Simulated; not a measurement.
The nuclear charge of neutral seaborgium is varied continuously with 106 electrons held in [Rn] 5f14 6d4 7s2. Calculated with a radial shooting solver on a logarithmic mesh with Libxc functionals: scalar-relativistic Kohn-Sham, PBE, spin-unpolarised, spherical densities, finite nucleus; Fermi nuclear charge, rms radius 5.97 fm (estimated from 0.836 A^(1/3) + 0.57 fm). By the Hellmann-Feynman theorem dE/dZ = E(electron-nucleus)/Z, the electronic potential at the nucleus (averaged over a nucleus of fixed radius). The scalar-relativistic energy here is not variational (the density holds large components alone), so the two differ by a part that grows with Z.

| Z | E (hartree) | E(electron-nucleus)/Z (hartree) | HOMO | e(HOMO) (eV) | <r> HOMO (bohr) |
|---|---|---|---|---|---|
| 105.8 | -40251.6351 | -994.142 | 6d | -2.144 | 2.462 |
| 105.9 | -40352.9211 | -995.957 | 6d | -2.897 | 2.411 |
| 106 | -40454.3962 | -997.775 | 6d | -3.683 | 2.365 |
| 106.1 | -40556.0606 | -999.596 | 6d | -4.500 | 2.323 |
| 106.2 | -40657.9146 | -1001.42 | 6d | -5.346 | 2.284 |
| 106.3 | -40759.9587 | -1003.25 | 6d | -6.220 | 2.247 |
| 106.4 | -40862.1930 | -1005.07 | 6d | -7.119 | 2.214 |
| 106.5 | -40964.6178 | -1006.91 | 6d | -8.043 | 2.182 |
| 106.6 | -41067.2336 | -1008.74 | 6d | -8.991 | 2.152 |
| 106.7 | -41170.0406 | -1010.58 | 6d | -9.961 | 2.124 |
| 106.8 | -41273.0392 | -1012.42 | 6d | -10.954 | 2.098 |
| 106.9 | -41376.2297 | -1014.26 | 6d | -11.967 | 2.073 |
| 107 | -41479.6124 | -1016.11 | 6d | -13.001 | 2.049 |

The central difference of E at Z = 106 is -1015.697 hartree, to compare with the third column; the second derivative is -18.9 hartree.

Cost: 13 timed runs behind this needed 0.25 to 0.26 s of wall time each (median 0.25 s), on one thread (processor not recorded).
